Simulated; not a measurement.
Results of a calculation; reference values are marked as such.
Effect of the nuclear size on neutral radium, [Rn] 7s2. Code: a radial shooting solver on a logarithmic mesh with Libxc functionals. Model: Dirac Kohn-Sham, PBE, spin-unpolarised, spherical densities, finite nucleus; Fermi nuclear charge, rms radius 5.7211 fm. The rms radius is varied about that value; shifts are against it.

rms radius (fm)  total energy shift (eV)  density at nucleus (e/bohr^3)  1s1/2 shift (meV)  2s1/2 shift (meV)  5p1/2 shift (meV)  6s1/2 shift (meV)  6p1/2 shift (meV)  7s1/2 shift (meV)  7p1/2 (empty) shift (meV)
4.7714                             -75.7                      4.864e+06             -29700              -4790              0.788              -10.5               1.75             -0.505                      0.598
5.3435                             -30.9                      4.591e+06             -12100              -1960              0.318              -4.28              0.715             -0.206                      0.244
5.7211                                 0                      4.434e+06              0.000              0.000              0.000              0.000              0.000              0.000                      0.000
6.0815                              30.5                      4.298e+06              11900               1930             -0.308               4.21             -0.704              0.203                     -0.240
6.3047                              49.8                      4.219e+06              19500               3150             -0.501               6.88              -1.15              0.332                     -0.393

Slopes of the eigenvalues against <r^2> in GHz/fm^2, as finite differences over the two radii next to the reference (eigenvalue slopes, not the field-shift constants of lines): 1s1/2 690000, 2s1/2 111000, 5p1/2 -18.0, 6s1/2 243, 6p1/2 -40.7, 7s1/2 11.7, 7p1/2 (empty) -13.9.

Time and hardware: 5 timed runs behind this took 0.26 s of wall time each, on one thread (processor not recorded).
